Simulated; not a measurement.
Reactions of C2H2ClGaO2, SMILES `C#C[O][Ga]([OH])[Cl]`.

Calculated with an electronic-structure code (gas phase, PBE0-D4/def2-TZVP geometries, no zero-point term in ΔE). CCSD(T)/CBS adds triple-zeta CCSD(T) − MP2 to the extrapolated MP2 energy (def2 sets, frozen cores). This one scheme is used for every species, atoms too. For atomizations the MP2-based limit and the directly extrapolated one differ by several kJ/mol either way, and by 10 to 25 for some Ge, Se and Sn compounds, so smaller differences from it don't rank the levels. Functionals use def2-TZVPP. Open shells (•) are unrestricted, without spin–orbit coupling. Spin–orbit coupling would lower the free atoms: a little for C, Cl, O; clearly for Ga. For Ga outer-core shells are correlated without core-valence functions, so the limit isn't a true one: a few kJ/mol of doubt a bond, and 10 to 20 or more in all where bonds break to atoms. Scalar relativity is left out up to krypton. One conformer a species, not always the lowest.

```csv
reaction,CCSD(T)/CBS(def2) (kJ/mol)
`C#C[O][Ga]([OH])[Cl]` + silanol → `[OH][Ga]([Cl])[O][SiH3]` + `C#CO`,-6
`C#C[O][Ga]([OH])[Cl]` + CH₃OH → `C#COC` + `[OH][Ga]([OH])[Cl]`,?
`C#C[O][Ga]([OH])[Cl]` + H–F → `[OH][Ga]([F])[Cl]` + `C#CO`,-7
`C#C[O][Ga]([OH])[Cl]` → 2 C• + Cl• + Ga• + 2 H• + 2 O•,3168
```

Task: Fill in the missing values. (Estimate.)

Result: The calculation gave: `C#C[O][Ga]([OH])[Cl]` + CH₃OH → `C#COC` + `[OH][Ga]([OH])[Cl]`: -9.0 kJ/mol.

Largest T1 diagnostic: 0.014, for `C#C[O][Ga]([OH])[Cl]`.

Wall-clock times of runs on species here (2 to 9 atoms): PBE0-D4/def2-TZVPP single point (9 runs), 0.15 to 6.5 s each; PBE0-D4/def2-TZVP vibrational analysis (7 runs), 1.2 s to 3.1 min each. They ran on 2 to 4 threads of AMD EPYC 7R13 or Arm Neoverse V2 (where recorded). Some hosts were shared, so the times are rough. The program was a development build.
